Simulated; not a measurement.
```xyz
13

C    -1.9261   -0.6382    1.1829
Se   -1.7371   -0.2975   -0.7345
Si    0.3554   -1.1402   -0.9634
Se    1.8667   -0.1185    0.3830
C     1.5952    1.7001   -0.2856
H    -2.8219   -0.1108    1.5055
H    -2.0394   -1.7050    1.3636
H    -1.0557   -0.2505    1.7094
H     0.6691   -0.9590   -2.4041
H     0.4319   -2.5735   -0.5808
H     2.1197    2.3644    0.3986
H     2.0108    1.7964   -1.2864
H     0.5315    1.9324   -0.2882
```

Total charge 0; spin multiplicity 1.

(1) List the PBE/def2-TZVPP orbital energies in eV. (Best estimate.)

Results:

(1) The program gave: Occupied: -12302.10, -12302.10, -1780.33, -1562.08, -1562.08, -1402.86, -1402.86, -1402.83, -1402.83, -1402.77, -1402.77, -269.67, -269.67, -205.06, -205.06, -150.41, -150.41, -150.30, -150.30, -150.13, -150.13, -137.99, -94.75, -94.72, -94.68, -53.51, -53.51, -53.50, -53.50, -53.36, -53.36, -53.28, -53.28, -53.25, -53.25, -18.94, -18.66, -15.95, -15.52, -12.53, -10.63, -10.61, -10.41, -10.33, -9.41, -8.55, -8.27, -7.78, -7.15, -5.63, -5.51. Lowest empty: -1.21, -0.70, -0.34, -0.29, 0.37, 0.90, 1.15, 1.66.
